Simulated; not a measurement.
Results of a calculation; reference values are marked as such.
Rb+, configuration [Kr] (the NIST ground configuration). Level of theory: non-relativistic Kohn-Sham, revPBE, spin-polarised, spherical densities, point nucleus; relativity is left out, which matters for an element this heavy (a radial shooting solver on a logarithmic mesh with Libxc functionals).

Local quantities along the radius. ELF = 1/(1 + alpha^2) is the electron localisation function; alpha = (tau - tau_W)/tau_unif compares the Pauli kinetic energy density with that of the uniform gas (summed over spins).

```
   r/bohr * ELF (the largest magnitude, 1, reaches the edge; | marks zero)
 0.001557 |                                                      *
 0.002027 |                                                      *
 0.002639 |                                                      *
 0.003437 |                                                      *
 0.004475 |                                                      *
 0.005827 |                                                      *
 0.007588 |                                                      *
  0.00988 |                                                      *
  0.01287 |                                                      *
  0.01689 |                                                      *
  0.02199 |                                                     *
  0.02863 |                                                   *
  0.03728 |                                          *
  0.04855 |                        *
  0.06321 |               *
  0.08231 |                       *
   0.1072 |                                     *
   0.1396 |                                          *
   0.1832 |                                *
   0.2385 |               *
   0.3106 |                     *
   0.4045 |                                      *
   0.5267 |                                          *
   0.6858 |                              *
    0.893 |          *
    1.163 |                     *
    1.514 |                                            *
    1.987 |                                             *
    2.588 |                                  *
     3.37 |           *
    4.388 |*
    5.713 *
```

On this mesh the ELF has minima near r = 0.063, 0.27, 0.89 bohr, which separate the shells, and maxima near 0.14 (0.78), 0.53 (0.77), 1.7 (0.85).

Cost: the calculation behind this took 0.15 s of wall time on one thread (processor not recorded).
